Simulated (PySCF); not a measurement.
The multiplicity was assumed; other spin states weren't computed.

```xyz
10

Ga     0.9928     0.9883     0.9832
Ga     0.9834    -0.9901    -0.9908
Ga    -0.9909     0.9879    -0.9854
Ga    -0.9852    -0.9860     0.9930
O      2.1662    -0.0021    -0.0083
O      0.0021     2.1662    -0.0025
O      0.0083     0.0025     2.1662
O     -2.1662     0.0021     0.0083
O     -0.0021    -2.1662     0.0025
O     -0.0083    -0.0024    -2.1662
```

Charge 0, multiplicity 1.

Task: Give the Mulliken and meta-Löwdin atomic charges from ωB97X-D3(BJ)/def2-SVP // B3LYP-D3(BJ)/def2-SVP (PySCF).

Result: 
```csv
atom,Mulliken (e),meta-Löwdin (e)
Ga1,0.90,1.05
Ga2,0.90,1.05
Ga3,0.90,1.05
Ga4,0.90,1.05
O5,-0.60,-0.70
O6,-0.60,-0.70
O7,-0.60,-0.70
O8,-0.60,-0.70
O9,-0.60,-0.70
O10,-0.60,-0.70
```
